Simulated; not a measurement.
Question: The actinium ion Ac4+ is in [Hg] 6p(1/2: 2, 3/2: 3). All-electron calculation, Dirac Kohn-Sham, BLYP, spin-unpolarised, spherical densities, finite nucleus; Fermi nuclear charge, rms radius of each element as measured or else 0.836 A^(1/3) + 0.57 fm. Program: a radial shooting solver on a logarithmic mesh with Libxc functionals. Sub-shells are occupied by j as written (lower j first in brackets). One electron is removed from 6p3/2, 5d5/2, 6s1/2, 6p1/2 in turn, with full relaxation. Which removal costs least, and what does each cost?

Answer: 6p3/2 55.784 eV; 6p1/2 63.823 eV; 6s1/2 80.201 eV; 5d5/2 121.09 eV. The 6p3/2 electron leaves first.

Run times: 5 timed runs behind this took 0.19 to 0.21 s of wall time each (median 0.19 s), on one thread (processor not recorded).
